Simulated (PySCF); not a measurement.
Members of one series of related molecules.

All values: wB97X-D/def2-SVPD (PySCF) at PBE0-D3(BJ)/def2-SVP geometries, gas phase, one conformer each. Core orbitals are frozen in the response; Δα² is half the sum of the squared differences of the principal polarisabilities. The calculation is non-relativistic, for germanium too.

Question: Rank by dipole moment, lowest first.
A. `[CH3:1][S:2](=[O:3])(=[O:4])[CH2:5][O:6][GeH3:7]` with C1–S2–C5–O6 62°, S2–C5–O6–Ge7 69°
B. `[CH3:1][CH2:2][O:3][CH2:4][O:5][GeH3:6]` with C1–C2–O3–C4 73°, C2–O3–C4–O5 152°, O3–C4–O5–Ge6 -35°
C. `[CH3:1][C:2]([CH3:3])([CH3:4])[CH2:5][O:6][GeH3:7]` with C2–C5–O6–Ge7 179°

Answer: C (1.08 D), B (2.14 D), A (3.38 D).

Question: Rank by HOMO energy, lowest first.
A. `CCOC[O][GeH3]`
B. `O=S(=O)(C[O][GeH3])C(F)(F)F`
C. `CS(=O)(=O)C[O][GeH3]`

Answer: B (-10.25 eV), C (-9.74 eV), A (-9.39 eV).

All values together:

```json
{"SMILES": "CCOC[O][GeH3]", "formula": "C3H10GeO2", "μ (D)": "2.14", "HOMO (eV)": "-9.39", "LUMO (eV)": "1.85", "α (Å³)": "11.44", "Δα (Å³)": "3.05", "electrons": "76", "α per electron (Å³)": "0.151", "ΔSCF removal energy (eV)": "9.61"}
{"SMILES": "O=S(=O)(C[O][GeH3])C(F)(F)F", "formula": "C2H5F3GeO3S", "μ (D)": "3.38", "HOMO (eV)": "-10.25", "LUMO (eV)": "1.22", "α (Å³)": "12.89", "Δα (Å³)": "2.79", "electrons": "116", "α per electron (Å³)": "0.111", "ΔSCF removal energy (eV)": "10.41"}
{"SMILES": "CC(C)(C)C[O][GeH3]", "formula": "C5H14GeO", "μ (D)": "1.08", "HOMO (eV)": "-9.62", "LUMO (eV)": "1.79", "α (Å³)": "14.39", "Δα (Å³)": "2.61", "electrons": "84", "α per electron (Å³)": "0.171", "ΔSCF removal energy (eV)": "9.77"}
{"SMILES": "CS(=O)(=O)C[O][GeH3]", "formula": "C2H8GeO3S", "μ (D)": "3.38", "HOMO (eV)": "-9.74", "LUMO (eV)": "1.48", "α (Å³)": "12.58", "Δα (Å³)": "2.76", "electrons": "92", "α per electron (Å³)": "0.137", "ΔSCF removal energy (eV)": "9.90"}
```

Conformers: `[CH3:1][CH2:2][O:3][CH2:4][O:5][GeH3:6]` with C1–C2–O3–C4 73°, C2–O3–C4–O5 152°, O3–C4–O5–Ge6 -35°; `[O:1]=[S:2](=[O:3])([CH2:4][O:5][GeH3:6])[C:7]([F:8])([F:9])[F:10]` with O1–S2–C4–O5 -175°, S2–C4–O5–Ge6 -68°; `[CH3:1][C:2]([CH3:3])([CH3:4])[CH2:5][O:6][GeH3:7]` with C2–C5–O6–Ge7 179°; `[CH3:1][S:2](=[O:3])(=[O:4])[CH2:5][O:6][GeH3:7]` with C1–S2–C5–O6 62°, S2–C5–O6–Ge7 69°.

Cost: 4 timed runs behind this (TDDFT wB97X-D/def2-SVPD; inputs of 15 to 21 atoms) needed 2.4 to 8 min of wall time each, on one thread of various Arm Neoverse and Intel Xeon processors (where recorded). Some hosts were shared with other jobs, which can slow a run.
